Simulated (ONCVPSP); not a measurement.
**Building the ONCV potential for C (LDA (Perdew-Wang 92), scalar-relativistic).**

The input file (ONCVPSP 4.0.1):

```
# ATOM AND REFERENCE CONFIGURATION
# atsym  z   nc   nv     iexc    psfile
  C 6.00    1    2  -001012      upf
#
#   n    l    f
    1    0    2.00
    2    0    2.00
    2    1    2.00
#
# PSEUDOPOTENTIAL AND OPTIMIZATION
# lmax
    1
#
#   l,   rc,      ep,       ncon, nbas, qcut
    0    0.80    0.00    4    7    7.50
    1    1.75    0.00    5    9   10.00
#
# LOCAL POTENTIAL
# lloc, lpopt,  rc(5),   dvloc0
    4    3    0.70    0.00
#
# VANDERBILT-KLEINMAN-BYLANDER PROJECTORs
# l, nproj, debl
    0    2    0.40
    1    2    2.40
#
# MODEL CORE CHARGE
# icmod, fcfact, rcfact
    0    0.00    0.00
#
# LOG DERIVATIVE ANALYSIS
# epsh1, epsh2, depsh
   -2.00    5.00    0.02
#
# OUTPUT GRID
# rlmax, drl
    6.00    0.01
#
# TEST CONFIGURATIONS
# ncnf
    4
# nvcnf
#   n    l    f
    2
    2    0    2.00
    2    1    1.00
#
    2
    2    0    2.00
    2    1    0.00
#
    2
    2    0    1.00
    2    1    0.00
#
    2
    2    0    1.00
    2    1    3.00
#
```

Command:

```bash
oncvpsp.x < C.dat > C.out
```

Resulting log (shortened: citation, most of the input echo, consistency checks and plot data are left out):

```
ONCVPSP  (Optimized Norm-Conservinng Vanderbilt PSeudopotential)
scalar-relativistic version 4.0.1

#   n    l    f        energy (Ha)
    1    0    2.00    -9.9519690E+00
    2    0    2.00    -5.0123527E-01
    2    1    2.00    -1.9902925E-01

Reference configufation results
  iterations    22
  all-electron total energy (Ha)   -3.74405939D+01

Begin loop to  construct optimized pseudo wave functions
and semi-local pseudopoentials for all angular momenta

WARNING wellstate: negative energy specified for n= 3 l=  0
WARNING scattering state with energy  0.25000000
WARNING will be used for the first projector

   Wellstate for l =  0  n =  3
     eigenvalue =   0.2500
     asymptotic potential =   0.7500
     half-point radius =  5.6062

Calculating optimized projector #   1

 for l=   0

    Fraction of norm inside rc  0.098113
    Optimizing pswf for qcut=   7.50 a_B^-1,  ecut=  28.16 Ha

optimize: ERROR ps0norm > uunorm, code will stop
```

The run stopped because the continuity conditions at rc already need more norm inside rc than the all-electron wave has, so norm conservation cannot be met.

The run took about 0.2 s on one core of a shared server CPU.
